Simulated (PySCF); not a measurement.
Job file and geometry (Å, from GFN2-xTB) of an NMR shielding run on SMILES F[CH](F)[GeH2][SeH], CH$_{4}$F$_{2}$GeSe, PySCF, GIAO PBE0/pcSseg-1 NMR shielding, non-relativistic, gas phase; density fitting, a coarse starting grid and PySCF grid level 2 are the driver's defaults:

```
$ OMP_NUM_THREADS=1 python probes_run.py task.json out

{"job": {"kind": "nmr", "xc": "PBE0", "basis": "pcSseg-1"}, "charge": 0, "multiplicity": 1}
F     -0.655715     1.472423     0.859243
C     -1.081503     0.328532     0.257895
F     -1.655335     0.699183    -0.914344
Ge     0.502461    -0.864182    -0.119820
Se     2.168290     0.322578    -1.198954
H     -1.864105    -0.104926     0.890627
H      0.946009    -1.434026     1.212379
H      0.003558    -2.006458    -0.970164
H      1.649901     1.592870    -0.760325
```

Question: What does the program print?

Answer: 
```
coarse grid: 40416 points
cycle   1  E = -4717.3671347313  dE = -1.178e+00  |g| = 1.225e+00  |ddm| = 2.902e+00
cycle   2  E = -4717.2695794643  dE =  9.756e-02  |g| = 1.326e+00  |ddm| = 1.151e+00
cycle   3  E = -4717.4748987622  dE = -2.053e-01  |g| = 2.430e-01  |ddm| = 8.085e-01
cycle   4  E = -4717.4832812609  dE = -8.382e-03  |g| = 6.320e-02  |ddm| = 1.468e-01
cycle   5  E = -4717.4836499631  dE = -3.687e-04  |g| = 1.063e-02  |ddm| = 3.619e-02
cycle   6  E = -4717.4836633729  dE = -1.341e-05  |g| = 2.387e-03  |ddm| = 8.229e-03
cycle   7  E = -4717.4836641741  dE = -8.012e-07  |g| = 5.926e-04  |ddm| = 2.573e-03
final grid: 82016 points
cycle   8  E = -4717.4836646153  dE = -1.781e-08  |g| = 7.458e-04  |ddm| = 1.925e-03
cycle   9  E = -4717.4836645762  dE =  3.919e-08  |g| = 9.640e-04  |ddm| = 1.746e-03
cycle  10  E = -4717.4836647220  dE = -1.459e-07  |g| = 6.940e-05  |ddm| = 8.705e-04
cycle  11  E = -4717.4836647228  dE = -7.867e-10  |g| = 1.159e-05  |ddm| = 6.734e-05
converged SCF energy = -4717.4836647228

GIAO shielding tensors (ppm)
atom      isotropic    diamagn.    paramagn.     s11        s22        s33       span
  0 F      321.477     474.279    -152.802    189.600    321.481    453.351    263.751
  1 C       58.804     242.492    -183.688     35.256     66.650     74.505     39.249
  2 F      312.820     473.545    -160.725    184.347    313.609    440.503    256.156
  3 Ge    1446.860    2753.980   -1307.120   1358.012   1427.153   1555.416    197.404
  4 Se    2386.374    2999.315    -612.941   2156.311   2228.869   2773.941    617.630
  5 H       24.971      28.081      -3.110     22.343     23.815     28.756      6.413
  6 H       26.695      27.679      -0.984     19.415     21.508     39.162     19.747
  7 H       26.892      27.607      -0.716     20.264     21.353     39.057     18.793
  8 H       31.111      29.968       1.143     19.405     26.770     47.157     27.752
```

Relativistic effects, spin–orbit coupling among them, are left out; they matter for Ge, Se and for the light atoms bonded to it.

Size and cost of the density-fitted run: 153 basis functions, 40 s wall time on 1 thread of an Arm Neoverse N1, shared host; peak memory 0.7 GiB.
